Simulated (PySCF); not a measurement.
## [Tl(CCH)2]−: from a saddle point downhill

PySCF 2.14.0, RKS PBE0, Tl def2-SVP with ECP60, C def2-SVP, H def2-SVP; non-relativistic Hamiltonian with scalar-relativistic core potentials where named; density fitting; no spin-orbit coupling. Relaxed within the symmetry of its start, the geometry (D∞h) is

```xyz
7

Tl    0.0000    0.0000    0.0000
C     0.0000    0.0000    2.8130
C     0.0000    0.0000    4.0535
H     0.0000    0.0000    5.1315
C     0.0000    0.0000   -2.8130
C     0.0000    0.0000   -4.0535
H     0.0000    0.0000   -5.1315
```

and its lowest harmonic modes are -155, -155, -47, -47, -22, -22 cm⁻¹ (negative: unstable). It was moved along the lowest mode and relaxed again, within the group C2v that the move left.

Question: Where does it end, and how much lower?

Answer: In C2v, 1.108 eV lower, after 25 steps:
```xyz
7

Tl   -0.4019   -1.8898    0.0000
C    -0.0627   -0.2949    1.7893
C     0.0680    0.3198    2.8499
H     0.1879    0.8835    3.7588
C    -0.0627   -0.2949   -1.7893
C     0.0680    0.3198   -2.8499
H     0.1879    0.8835   -3.7588
```

Question: How do the contacts change?

Answer: 
| contact | saddle (Å) | end (Å) |
| --- | --- | --- |
| Tl1–C2 (CCH) | 2.813 | 2.421 |
| Tl1–C5 (CCH) | 2.813 | 2.421 |


Question: Is the end a minimum?

Answer: Yes, as far as the noise of the softest modes lets one tell (those above −25 cm⁻¹ count as noise); lowest modes 52, 110, 122, 139, 206, 256 cm⁻¹.

State: singlet.

Cost: 4 timed runs behind this (inputs of 7 atoms) took 14 to 63 s of wall time each, on 2 threads of Arm Neoverse V2. The hosts were shared, so the times are rough.
